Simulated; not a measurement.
C2H9ClN2Si (`CC[Si](N)(N)Cl`), charge 0, multiplicity 1.

(1) Give a relaxed structure at PBE0-D4/def2-TZVP. (Estimate.)

## Answers

(1) The calculation gave: 
Cartesian coordinates in Å:
```
C 1.569 -0.261 1.047
C 1.176 -0.034 -0.411
Si -0.664 0.103 -0.679
N -1.653 -1.179 -0.150
N -1.210 1.502 0.126
Cl -0.929 0.104 -2.745
H 2.653 -0.346 1.163
H 1.230 0.557 1.687
H 1.127 -1.182 1.436
H 1.539 -0.853 -1.040
H 1.651 0.873 -0.804
H -1.803 -1.360 0.828
H -1.839 -1.977 -0.730
H -0.653 2.341 0.127
H -2.194 1.714 0.145
```
This is one stationary point; other conformers may exist.

Wall time of a run on this molecule (15 atoms): PBE0-D4/def2-TZVP relaxation, 17 s. It ran on one NVIDIA H100 GPU, with 2 threads of AMD EPYC 7R13. The host and GPU were shared with other jobs. The program was a development build.
